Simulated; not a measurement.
Reactions of C4H8O3, SMILES `CCOC(=O)OC`.

Calculated with an electronic-structure code (gas phase, PBE0-D4/def2-TZVP geometries, no zero-point term in ΔE). CCSD(T)/CBS adds triple-zeta CCSD(T) − MP2 to the extrapolated MP2 energy (def2 sets, frozen cores). Functionals use def2-TZVPP. For Ga, Ge, Se outer-core shells are correlated without core-valence functions, which leaves a few kJ/mol of doubt a bond. Scalar relativity is left out up to krypton. Each species was taken in one conformer, which may not be the lowest.

| reaction | ωB97X-V (kJ/mol) | PBE-D4 (kJ/mol) | CCSD(T)/CBS(def2) (kJ/mol) |
| --- | --- | --- | --- |
| `CCOC(=O)OC` + `[OH][Ge][SH]` → `C[O][Ge][SH]` + dimethyl carbonate | 70 | 67 | 73 |
| `CCOC(=O)OC` + `NCF` → `CCNCF` + `COC(=O)O` | -4 | -6 | -5 |
| `CCOC(=O)OC` + `CCCO` → `CCCOC(=O)OC` + ethanol | 0 | 1 | 0 |
| `CCOC(=O)OC` + `C1CC1` → `COC(=O)C1CC1` + ethanol | 19 | 13 | 10 |
| `CCOC(=O)OC` + `N=C[SeH]` → `C/N=C/[SeH]` + dimethyl carbonate | 28 | 25 | 29 |
| `CCOC(=O)OC` + `[NH2][GaH2]` → `CC[NH][GaH2]` + `COC(=O)O` | 3 | -4 | 0 |

Largest T1 diagnostic: 0.015, for `C[O][Ge][SH]`.

Wall-clock times of runs on species here: PBE0-D4/def2-TZVP vibrational analysis (13 runs), 11 s to 5.7 min each. They ran on 2 to 4 threads of various AMD EPYC, Arm Neoverse and Intel Xeon processors (where recorded), plus one NVIDIA H100 GPU for one of the runs. Some shared hosts and GPUs; development build.
